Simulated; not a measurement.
Pa XLI, 51 electrons, occupied as [Kr] 4d10 4f5 (the NIST ground configuration).

Method: Dirac Kohn-Sham, PBEsol, spin-unpolarised, spherical densities, finite nucleus; open shells fill j = l - 1/2 first; Fermi nuclear charge, rms radius 5.6995 fm; computed with a radial shooting solver on a logarithmic mesh with Libxc functionals.

Energy parts (hartree):
| part | energy |
|---|---|
| total | -26346.9211 |
| kinetic | 32216.6104 |
| electron-nucleus | -64791.1344 |
| Hartree | 6624.2885 |
| exchange-correlation | -396.6856 |

Orbitals (lengths in bohr, moments of r in powers of bohr; r(max) is where P^2 peaks):
orbital  occ.  eigenvalue (hartree)      <r>    r(max)  small-component weight
1s1/2       2             -4196.807  0.01388  0.008293                1.24e-01
2s1/2       2             -828.4747  0.05751   0.04939                2.92e-02
2p1/2       2             -801.5330  0.04661   0.03532                2.93e-02
2p3/2       4             -668.3433  0.05669   0.04413                2.49e-02
3s1/2       2             -251.5585   0.1491    0.1391                1.01e-02
3p1/2       2             -239.2419   0.1401    0.1288                1.00e-02
3p3/2       4             -208.3556   0.1579    0.1461                8.76e-03
3d3/2       4             -188.6183   0.1362    0.1125                8.63e-03
3d5/2       6             -182.3010   0.1414    0.1171                8.31e-03
4s1/2       2             -102.3222   0.3127    0.3034                4.00e-03
4p1/2       2             -96.76980   0.3092    0.2985                3.91e-03
4p3/2       4             -87.74424   0.3392    0.3290                3.47e-03
4d3/2       4             -78.89858   0.3297    0.3138                3.30e-03
4d5/2       6             -77.12168   0.3381    0.3222                3.19e-03
4f5/2       5             -66.05205   0.3123    0.2654                2.89e-03
4f7/2       0             -65.53641   0.3160    0.2688                2.85e-03
5s1/2       0             -54.31115   0.5655    0.5715                1.88e-03
5p1/2       0             -51.75821   0.5709    0.5765                1.83e-03
5p3/2       0             -48.33250   0.6115    0.6219                1.68e-03

The highest occupied level is 4f5/2 at -1797.4 eV. The density falls to 0.001 e/bohr^3 at r = 0.98 bohr. Summed over all electrons, <r^2> = 3.269 bohr^2, which gives a Langevin (diamagnetic) susceptibility term of -2.59 x 10^-6 cm^3/mol. For comparison, the ionisation energy in NIST's Atomic Spectra Database is 1830 eV (theoretical). In exact Kohn-Sham theory the highest level is minus the ionisation energy, but local and semilocal functionals leave it too shallow, through self-interaction and a potential that decays too fast; potentials with the right tail come closer. The electron density at the nucleus is 5.706e+06 e/bohr^3.

Beside tabulated values, note that spin-unpolarised runs miss the spin-polarisation part of the exchange energy of open shells.

Cost: the run behind this took 0.1 s of wall time on one thread (processor not recorded).
